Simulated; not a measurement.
Computed with an electronic-structure code on PBE0-D4/def2-TZVP structures; ΔE is electronic, products minus reactants. CBS: MP2 limit from def2 TZ/QZ plus the TZ coupled-cluster correction, frozen cores. This one scheme is used for every species. For Ga outer-core shells are correlated without core-valence functions, which leaves a few kJ/mol of doubt a bond. Scalar relativity is left out up to krypton. Each species was taken in one conformer, which may not be the lowest.

Reaction (redistribution): `[CH3][Ga]([SH])[CH2]F` + `OBF` → `[CH3][GaH][SH]` + `OB(F)CF`

```
                species  SCS-MP2/def2-TZVPP energy (Eh)
`[CH3][Ga]([SH])[CH2]F`                     -2500.54880
                  `OBF`                      -200.93554
       `[CH3][GaH][SH]`                     -2362.20477
              `OB(F)CF`                      -339.28873
```

(1) Work out ΔE.

Largest T1 diagnostic among the species: 0.013.

## Answers

(1) ΔE = (-2362.20477) + (-339.28873) − (-2500.54880) − (-200.93554) = -0.00916 Eh = -24.0 kJ/mol. CCSD(T)/CBS gives -25.2 kJ/mol.

From PBE to PBE0 (25 % exact exchange), in def2-TZVPP and without D4, ΔE moves by −3.7 kJ/mol. In def2-TZVPP, CCSD(T) changes the Hartree–Fock value by +9.5 kJ/mol (the triples alone add +1.5 kJ/mol) and MP2 changes it by +13.0 kJ/mol.

Wall-clock times of runs on species here (5 to 11 atoms): PBE0-D4/def2-TZVPP single point (4 runs), 1.1 to 3.9 s each on 2 to 4 threads; PBE0-D4/def2-TZVP vibrational analysis (3 runs), 33 s to 2 min each on 2 threads. They ran on AMD EPYC 9R45 or Arm Neoverse V2 (where recorded). Some hosts were shared with other jobs. The program was a development build.
